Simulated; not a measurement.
The numbers below are computed, except where a source is named.
Ge+, configuration [Ar] 3d10 4s1.5 4p1 5s0.5 (fractional occupations, a model configuration).

Level of theory: scalar-relativistic Kohn-Sham, PBEsol, spin-unpolarised, spherical densities, point nucleus (a radial shooting solver on a logarithmic mesh with Libxc functionals).

Energy parts (hartree):
part                       energy
total                 -2096.72630
kinetic                2134.52889
electron-nucleus      -5041.56023
Hartree                 887.90197
exchange-correlation    -77.59693

Orbitals (lengths in bohr, moments of r in powers of bohr; <r^-3> diverges for s and p1/2):
| orbital | occ. | eigenvalue (hartree) | <r^-3> |
|---|---|---|---|
| 1s | 2 | -402.9404 | - |
| 2s | 2 | -50.82488 | - |
| 2p | 6 | -44.48411 | 993.6 |
| 3s | 2 | -6.63343 | - |
| 3p | 6 | -4.69701 | 134.6 |
| 3d | 10 | -1.53012 | 14.23 |
| 4s | 1.5 | -0.81780 | - |
| 4p | 1 | -0.48606 | 8.701 |
| 5s | 0.5 | -0.20725 | - |
| 4d | 0 | -0.15105 | 0.2715 |
| 5p | 0 | -0.14138 | 1.441 |

The highest occupied level is 5s at -5.639 eV. The density falls to 0.001 e/bohr^3 at r = 4.15 bohr. Summed over all electrons, <r^2> = 40.80 bohr^2, which gives a Langevin (diamagnetic) susceptibility term of -32.3 x 10^-6 cm^3/mol.

The calculation behind this took 0.15 s on one thread of Intel Xeon Platinum 8488C. The host was shared with other jobs.
